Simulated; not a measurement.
Input (MP2/def2-TZVP):

Input:
```yaml
crystal:
  periodic: [false, false, false]
  atoms:
    - {symbol: C, position_ang: [0.74148865, -1.28653962, -0.32335225]}
    - {symbol: Se, position_ang: [-0.21388692, 0.36606753, 0.09144170]}
    - {symbol: H, position_ang: [1.78584965, -1.11162642, -0.05722648]}
    - {symbol: H, position_ang: [0.67976908, -1.50618972, -1.38615624]}
    - {symbol: H, position_ang: [0.35760483, -2.10924229, 0.27447826]}
basis:
  gaussian:
    orbitals: def2-TZVP
magnetization: {spin_polarized: true, initial_magnetization: 1}
correlation: {method: mp2, electrons: outside_noble_gas}
relax: {f_tol: 0.003, max_steps: 100}
```

Output:

```
Functional definition: HF
these checks for a lower state are left out or cut short: cluster_reference
integrals: 0.06 GiB planned
729 factors; integrals over basis functions are off by at most 3.2e-4 eV
mean field: 0.30 GiB planned
mean field evaluation 1: about -66379.8691 eV, gradient 1.3e1 eV
mean field evaluation 2: about -66379.8696 eV, gradient 1.3e1 eV
mean field evaluation 4: about -66380.9875 eV, gradient 2.0e0 eV
mean field evaluation 8: about -66381.0257 eV, gradient 5.7e-4 eV
mean field evaluation 16: about -66380.9970 eV, gradient 1.8e-6 eV
mean field evaluation 32: about -66381.0252 eV, gradient 4.3e-2 eV
mean field -66381.02567062 eV, -2439.4576987199 hartree, gradient 1.4e-6 eV, S^2 0.762122; 6 other end points of the search recorded, 0 dependent functions left out
15 core orbitals not correlated
reference -66381.02567062 eV, -2439.4576987199 hartree; 7, 6 occupied and 75, 76 virtual orbitals, 729 factors
densities: 0.26 GiB planned
second order -8.13857653 eV of doubles, -0.00000000 eV of singles
the calculation of the forces begins
relax step   1: F+E_penalty+E_count = -66389.16424715 eV  Δ(F+E_penalty+E_count) = +0.000e0 eV  max|allowed force component| = 1.742e-1 eV/Å  Δτ_max = 0.0000 Å  (231 SCF iters, accepted)
these checks for a lower state are left out or cut short: starts, cluster_reference, orbital_swaps, neighbouring_geometries, increment
integrals: 0.06 GiB planned
729 factors; integrals over basis functions are off by at most 3.2e-4 eV
mean field: 0.30 GiB planned
mean field evaluation 64: about -66381.0263 eV, gradient 2.1e-5 eV
mean field -66381.02632056 eV, -2439.4577226050 hartree, gradient 1.5e-6 eV, S^2 0.762097; 0 other end points of the search recorded, 0 dependent functions left out
15 core orbitals not correlated
reference -66381.02632056 eV, -2439.4577226050 hartree; 7, 6 occupied and 75, 76 virtual orbitals, 729 factors
densities: 0.26 GiB planned
second order -8.13896246 eV of doubles, -0.00000000 eV of singles
the calculation of the forces begins
relax step   2: F+E_penalty+E_count = -66389.16528302 eV  Δ(F+E_penalty+E_count) = -1.036e-3 eV  max|allowed force component| = 7.703e-2 eV/Å  Δτ_max = 0.0067 Å  (42 SCF iters, accepted)
these checks for a lower state are left out or cut short: starts, cluster_reference, orbital_swaps, neighbouring_geometries, increment
integrals: 0.06 GiB planned
729 factors; integrals over basis functions are off by at most 3.2e-4 eV
mean field: 0.30 GiB planned
mean field -66381.02613779 eV, -2439.4577158884 hartree, gradient 1.5e-6 eV, S^2 0.762086; 0 other end points of the search recorded, 0 dependent functions left out
15 core orbitals not correlated
reference -66381.02613779 eV, -2439.4577158884 hartree; 7, 6 occupied and 75, 76 virtual orbitals, 729 factors
densities: 0.26 GiB planned
second order -8.13930629 eV of doubles, -0.00000000 eV of singles
the calculation of the forces begins
relax step   3: F+E_penalty+E_count = -66389.16544408 eV  Δ(F+E_penalty+E_count) = -1.611e-4 eV  max|allowed force component| = 1.226e-2 eV/Å  Δτ_max = 0.0022 Å  (42 SCF iters, accepted)
these checks for a lower state are left out or cut short: starts, cluster_reference, orbital_swaps, neighbouring_geometries, increment
integrals: 0.06 GiB planned
729 factors; integrals over basis functions are off by at most 3.2e-4 eV
mean field: 0.30 GiB planned
mean field -66381.02599104 eV, -2439.4577104951 hartree, gradient 4.5e-6 eV, S^2 0.762085; 0 other end points of the search recorded, 0 dependent functions left out
15 core orbitals not correlated
reference -66381.02599104 eV, -2439.4577104951 hartree; 7, 6 occupied and 75, 76 virtual orbitals, 729 factors
densities: 0.26 GiB planned
second order -8.13945927 eV of doubles, -0.00000000 eV of singles
the calculation of the forces begins
relax step   4: F+E_penalty+E_count = -66389.16545030 eV  Δ(F+E_penalty+E_count) = -6.220e-6 eV  max|allowed force component| = 1.932e-3 eV/Å  Δτ_max = 0.0005 Å  (32 SCF iters, accepted)
these checks for a lower state are left out or cut short: cluster_reference
integrals: 0.06 GiB planned
729 factors; integrals over basis functions are off by at most 3.2e-4 eV
mean field: 0.30 GiB planned
mean field evaluation 96: about -66381.0260 eV, gradient 3.8e-4 eV
mean field evaluation 128: about -66381.0242 eV, gradient 6.4e-2 eV
mean field -66381.02599104 eV, -2439.4577104951 hartree, gradient 4.5e-6 eV, S^2 0.762085; 7 other end points of the search recorded, 0 dependent functions left out
15 core orbitals not correlated
reference -66381.02599104 eV, -2439.4577104951 hartree; 7, 6 occupied and 75, 76 virtual orbitals, 729 factors
densities: 0.26 GiB planned
second order -8.13945927 eV of doubles, -0.00000000 eV of singles
the calculation of the forces begins
Total energy: -66389.16545030 eV, -2439.7568301061 hartree
Atom 0 at     0.739892    -1.282954    -0.322360 Å, force    -0.001932     0.000792    -0.000087 eV/Å
Atom 1 at    -0.209753     0.359559     0.089880 Å, force    -0.000121     0.000329     0.000096 eV/Å
Atom 2 at     1.784701    -1.110222    -0.056939 Å, force     0.001894     0.000087     0.000399 eV/Å
Atom 3 at     0.678831    -1.505887    -1.384758 Å, force     0.000300    -0.000191    -0.001342 eV/Å
Atom 4 at     0.357154    -2.108026     0.273363 Å, force    -0.000142    -0.001017     0.000934 eV/Å
Dipole moment:     0.159692    -0.258958    -0.063059 e Å
Checks for a lower state left out: cluster_reference
```

It need not be the lowest isomer of its formula.
